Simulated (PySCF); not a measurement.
C2H3O, charge +1, singlet, geometry from GFN2-xTB.

PySCF was given this input:
```python
from pyscf import gto, scf, dft, solvent

mol = gto.Mole()
mol.atom = '''
    C    -0.01166182   -0.08945283   -1.26513497
    C    -0.00757544   -0.00008331   -0.00740794
    H     0.04865840    0.76815996   -1.92812251
    H    -0.05703832   -1.03326988   -1.79977604
    O     0.10024135    0.07934483    1.19620992
    H    -0.67812734    0.16756814    1.79347667
'''
mol.basis = 'def2-svp'
mol.charge = 1
mol.verbose = 4
mol.build()

mf = dft.RKS(mol)
mf.xc = 'm062x'
mf.kernel()
```

Q: What does this run give for the total energy, number of basis functions, nuclear repulsion energy, HOMO energy, Mulliken (on the basis functions themselves) charges in atom order, HOMO-LUMO gap?

A: 
```yaml
total_energy: -152.6709 Eh
number_of_basis_functions: 57
nuclear_repulsion_energy: 65.4538 Eh
HOMO energy: -16.66 eV
Mulliken (on the basis functions themselves) charges in atom order: C1 -0.14, C2 0.35, H3 0.22, H4 0.22, O5 0.02, H6 0.33
HOMO-LUMO gap: 9.04 eV
```
